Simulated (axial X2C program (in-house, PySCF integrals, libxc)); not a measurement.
**Ionising GeAt**

All values come from calculations with an in-house relativistic program for diatomic molecules, spin-free (one-electron X2C) or two-component (2c: spin–orbit coupling with atomic mean-field Coulomb and Gaunt terms, which also bring small scalar terms), in Dyall basis sets with cores contracted in-house; open shells are unrestricted.

Basis sets: At dyall-cv3z, Ge dyall-cv3z. Frozen shells (counts by l): GeAt At 5s4p3d1f, Ge 3s2p1d, 11 electrons correlated; GeAt⁺ At 5s4p3d1f, Ge 3s2p1d, 10 electrons correlated. Coupled cluster in natural virtuals with an MP2 remainder. Where the outer core of a metal is frozen, bonds come out longer and ionisation energies lower.

```json
{"Hamiltonian": "spin-free", "level": "HF", "GeAt state": "M_S = 1/2, Λ = 1", "Re (Å)": "2.654", "ωe (cm⁻¹)": "205.9", "De (eV)": "1.50"}
{"Hamiltonian": "spin-free", "level": "PBE0", "GeAt state": "M_S = 1/2, Λ = 1", "Re (Å)": "2.610", "ωe (cm⁻¹)": "215.6", "De (eV)": "2.89"}
{"Hamiltonian": "spin-free", "level": "MP2", "GeAt state": "M_S = 1/2, Λ = 1", "Re (Å)": "2.622", "ωe (cm⁻¹)": "217.3", "De (eV)": "2.67"}
{"Hamiltonian": "spin-free", "level": "CCSD", "GeAt state": "M_S = 1/2, Λ = 1", "Re (Å)": "2.633", "ωe (cm⁻¹)": "213.2", "De (eV)": "2.51"}
{"Hamiltonian": "spin-free", "level": "CCSD(T)", "GeAt state": "M_S = 1/2, Λ = 1", "Re (Å)": "2.634", "ωe (cm⁻¹)": "212.9", "De (eV)": "2.65"}
{"Hamiltonian": "2c", "level": "PBE0", "GeAt state": "Ω = 1/2", "Re (Å)": "2.627", "ωe (cm⁻¹)": "208.3", "De (eV)": "n/a"}
```

Adiabatic ionisation energy (minimum to minimum, no zero-point term) and constants of GeAt⁺:

```
Hamiltonian    level     GeAt⁺ state  IE (eV)  Re (Å)  ωe (cm⁻¹)  De (eV)  fragments
  spin-free       HF  M_S = 0, Λ = 0     6.75   2.484      272.2     2.15   At + Ge+
  spin-free     PBE0  M_S = 0, Λ = 0     6.99   2.480      269.3     3.82   At + Ge+
  spin-free      MP2  M_S = 0, Λ = 0     6.81   2.485      277.1     3.62   At + Ge+
  spin-free     CCSD  M_S = 0, Λ = 0     6.91   2.491      270.9     3.39   At + Ge+
  spin-free  CCSD(T)  M_S = 0, Λ = 0     6.86   2.501      265.5     3.60   At + Ge+
         2c     PBE0           Ω = 0     7.05   2.511      250.7      n/a   At + Ge+
```

Q: Add the zero-point terms to the ionisation energy at PBE0, 2c, and say whether the electron removed was bonding.

A: IE0 = IE + (ωe⁺ − ωe)/2 = 7.05 + (0.003) = 7.05 eV. Re changes by -0.116 Å, so the bond shortens, as on loss of an antibonding or a polarising non-bonding electron.

Each entry is the lowest single determinant of a limited PBE0 search at one distance. De goes to single-determinant-based atoms at the same level (for ions the charge split of lowest energy) and is withheld (n/a) where an atom does not fit its ground term or J level. Main or longest-lived isotopes. One determinant is a doubtful description, or other states lie close, for GeAt⁺; these need not be ground states, and all values refer to the states named. The functionals have no current term, which raises determinants with orbital currents.

Timing: 10 timed runs behind this (inputs of 2 atoms) needed 3.9 to 40 s of wall time each (median 13 s), on one thread of Arm Neoverse V1 (where recorded). Some hosts were shared with other jobs.
